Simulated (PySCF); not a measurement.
## Ionisation energy of Po⁺ by level of theory

Po⁺ [Xe] 4f14 5d10 6s2 6p3 (4S) → Po²⁺ [Xe] 4f14 5d10 6s2 6p2 (3P), as a difference of total energies. All numbers are calculated (PySCF 2.14, the spin-free X2C one-electron Hamiltonian (Gaussian nucleus), in aug-cc-pwCVTZ-DK3 (11s10p8d5f1g, 125 functions)). Correlated levels: valence: [Xe] 4f14 5d10 frozen. The calculations carry no spin-orbit coupling.

```
           method  ionisation energy (eV)
              UHF                  17.476
    MP2 (valence)                  17.842
SCS-MP2 (valence)                  17.731
   CCSD (valence)                  17.850
CCSD(T) (valence)                  17.871
```

Task: How much does correlation contribute at CCSD(T) (valence)?

Result: 17.871 − (17.476) = 0.395 eV, measured against UHF.

Spin-orbit coupling is strong in these open shells (close to jj coupling). The scalar numbers leave it out and a first-order estimate fails, so it can dominate the gap to the real levels.

Errors of the correlated levels include the incompleteness of this basis and the frozen core.

For comparison: 19.3 ± 1.7 eV (semi-empirical (NIST evaluation); NIST Atomic Spectra Database, ionization energies).
